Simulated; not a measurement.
Results at the PBE0-D4/def2-TZVP geometry: HOMO–LUMO gap (B3LYP/def2-TZVPP) 7.65 eV; HOMO–LUMO gap (ωB97M-V/def2-TZVPP) 12.39 eV; LUMO energy (ωB97M-V/def2-TZVPP) 2.36 eV.

Each molecule was computed in one conformer, which needn't be the lowest.

(1) Which molecule gave them?
A. `CN[SiH](O)Br`
B. `C[Si]1(Cl)C[SiH2]1`
C. `NC=O`
D. `FB1[SiH2]CS1`

## Answers

(1) C. The others give `FB1[SiH2]CS1`: 5.92, 10.37, 0.72; `CN[SiH](O)Br`: 7.33, 11.72, 2.11; `C[Si]1(Cl)C[SiH2]1`: 4.79, 9.05, 0.75.

B3LYP here is the variant with VWN-RPA as its local correlation; programs differ in this.

Wall times of runs on species here: PBE0-D4/def2-TZVP relaxation (4 runs), 1.9 to 33 s each. They ran on 2 to 4 threads of various AMD EPYC and Arm Neoverse processors, plus one NVIDIA H100 GPU for one of the runs. Shared hosts and GPUs; development build.
